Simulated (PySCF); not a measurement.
## NMR problem set

[PySCF 2.14: GFN2-xTB structure; PBE0/pcSseg-1 with gauge-including orbitals; non-relativistic Hamiltonian; equivalent nuclei averaged; a single conformation; in vacuum]

Shifts are taken against calculated references (same method and geometry level): ¹H and ¹³C against TMS. Splittings of carbon signals by F and P are missing where no couplings were computed. Where no couplings were computed, multiplicities follow the n + 1 count of equivalent neighbours, and m marks all less simple cases (inequivalent or close neighbours, rings, F or P nearby). Shifts are as computed. Against solution values, carbons near 30 ppm lie about +3 ppm off and those near 130 ppm about +5 ppm. Of 1309 compounds with measured shifts, 239 miss one by over three times the rms of a fit or turn the order of signals round; such compounds aren't used in these exercises. OH and NH positions are gas-phase values without hydrogen bonding to other molecules.

Task: C₆H₇FN₂Si. ¹H NMR (400 MHz, computed): δ 8.96 (m, 1H), 8.84 (m, 1H), 8.78 (m, 1H), 7.99 (m, 1H), 7.12 (m, 1H), 5.67 (s, 2H). ¹³C{¹H} NMR (computed): δ 178.8 (C), 173.1 (C), 172.0 (CH2), 156.5 (CH), 125.3 (CH), 116.8 (CH). Identify the compound.

Result: SMILES C=N[SiH2]c1cc(F)ccn1. Rings plus π bonds: 5 (1 ring in the answer). 6 carbon signals for 6 carbons: no two carbons are equivalent. Carbon types of the structure: 2 × C, 3 × CH, 1 × CH2, leaving 2 H on heteroatoms. δC 178.8: aromatic carbon bearing fluorine; an ipso carbon deshielded by its heteroatom. δC 173.1: substituted aromatic carbon next to a ring nitrogen. δC 156.5: aromatic CH next to a ring nitrogen; the adjacent pyridine-type nitrogen withdraws density from it. δH 8.96: hydrogen on an aromatic CH next to a ring nitrogen; ring current plus the neighbouring ring nitrogen.

This is the structure that produced the data.

Task: C₆H₇FN₂Si. ¹H NMR (300 MHz, computed): δ 6.84 (m, 1H), 5.53 (m, 1H), 0.68 (br s, 2H), 0.48 (s, 3H). ¹³C{¹H} NMR (computed): δ 203.1 (C), 152.6 (CH), 125.2 (CH), 118.4 (C), 110.7 (C), -6.1 (CH3). What is it?

Result: `C1(C#N)=C(F)[Si@@](C)(N)C=C1`. Rings plus π bonds: 5 (1 ring in the answer). 6 carbon signals for 6 carbons: no two carbons are equivalent. Carbon types of the structure: 3 × C, 2 × CH, 1 × CH3, leaving 2 H on heteroatoms. δC 203.1, 110.7: fully substituted alkene carbon. δC 152.6, 125.2: alkene CH; an sp2 carbon of a C=C bond. δC 118.4: nitrile carbon; this is the usual window of a C≡N carbon, which has no attached hydrogen. δH 6.84, 5.53: hydrogen on an alkene CH; a vinylic proton, deshielded by the sp2 carbon and the C=C anisotropy.

The shifts were computed for this structure.

Task: C₅H₇FN₂Si₂. ¹H NMR (600 MHz, computed): δ 5.55 (m, 2H), 4.51 (s, 3H), 3.45 (s, 2H). ¹³C{¹H} NMR (computed): δ 180.7 (C), 132.4 (C), 123.0 (C), 119.0 (C), 21.8 (CH2). What is it?

Result: SMILES C(=C(/CC#N)[SiH2]F)(/[SiH3])C#N. The formula gives 5 degrees of unsaturation (no ring in the answer). 5 carbon signals for 5 carbons: no two carbons are equivalent. Carbon types of the structure: 4 × C, 1 × CH2, leaving 5 H on heteroatoms. δC 180.7, 132.4: fully substituted alkene carbon. δC 123.0, 119.0: nitrile carbon; C≡N carbons fall here, among the sp2 signals but without a proton. δC 21.8: allylic sp3 CH2; aliphatic region, no heteroatom directly attached. δH 5.55: hydrogen on a silicon bonded to C, F.

The data come from this structure; uniqueness wasn't tested.

Cost: 3 timed runs behind this (PBE0/pcSseg-1 NMR shielding; inputs of 17 atoms) took 73 to 83 s of wall time each, on one thread of Arm Neoverse N1. The hosts were shared with other jobs, which can slow a run.
